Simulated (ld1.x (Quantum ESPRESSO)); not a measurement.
# Scattering properties, TM potential for Te

* Element: tellurium (Te)
* Generator: ld1.x (Quantum ESPRESSO) 7.5
* Type: norm-conserving Troullier–Martins (Kleinman–Bylander form)
* Functional: PBE
* Relativity: scalar-relativistic
* Frozen core: [Ar] 3d10
* Valence charge: 24
* Reference configuration: 4s2 4p6 4d10 5s1.75 5p4.25
* Partial waves: 4s (bound): rc 0.85 bohr; 4d (bound): rc 1.20 bohr; 4p (bound): rc 0.80 bohr
* Local potential: the p channel
* Core correction: none

Occupied shells without a wave of their own: 5p, 5s. They enter only through the test configuration that unscreens the potential.

The phase is arctan(r·u′/u) with u = r·R(r), unwrapped; energies in Ry, scanned from -14 to 5 Ry. A pole is an energy at which the radial function vanishes at the test radius. The pseudo phase is shifted by a multiple of π to meet the all-electron one at the reference energy, and phase errors are pseudo minus all-electron; the curves can meet again beyond the range given. Levels narrower than the energy grid can be missing from the lists of poles.

```tsv
channel	radius (bohr)	reference energy (Ry)	poles, all-electron	poles, pseudo	unbroken range about the reference energy with phases within 0.05 rad	phase error 1 Ry above the reference energy (rad)
s	1.31	-12.11	-10.91	-10.91	below 1.8	-0.000
p	1.31	-8.44	-6.71	-6.71	below 4.3	-0.000
d	1.31	-3.09	-0.27	-0.28	the whole range	-0.000
```

Phases in the p channel:

```tsv
E (Ry)	all-electron	pseudo
-14.00	1.258	1.257
-13.52	1.239	1.238
-13.04	1.215	1.214
-12.56	1.185	1.185
-12.08	1.145	1.145
-11.60	1.090	1.089
-11.12	1.006	1.005
-10.64	0.868	0.866
-10.16	0.604	0.601
-9.68	0.070	0.067
-9.20	-0.647	-0.649
-8.72	-1.094	-1.094
-8.24	-1.313	-1.313
-7.76	-1.434	-1.434
-7.28	-1.510	-1.510
-6.80	-1.563	-1.563
-6.32	-1.602	-1.602
-5.84	-1.633	-1.633
-5.36	-1.658	-1.659
-4.88	-1.680	-1.681
-4.40	-1.700	-1.701
-3.92	-1.717	-1.719
-3.44	-1.734	-1.736
-2.96	-1.750	-1.752
-2.48	-1.766	-1.769
-2.00	-1.782	-1.785
-1.52	-1.799	-1.802
-1.04	-1.816	-1.820
-0.56	-1.834	-1.839
-0.08	-1.853	-1.859
0.40	-1.873	-1.881
0.88	-1.896	-1.905
1.36	-1.921	-1.932
1.84	-1.950	-1.964
2.32	-1.983	-2.000
2.80	-2.021	-2.042
3.28	-2.066	-2.093
3.76	-2.119	-2.155
4.24	-2.185	-2.232
4.72	-2.266	-2.330
```

Run time: the calculation behind this took 2.1 s (wall time) on one thread (processor not recorded).
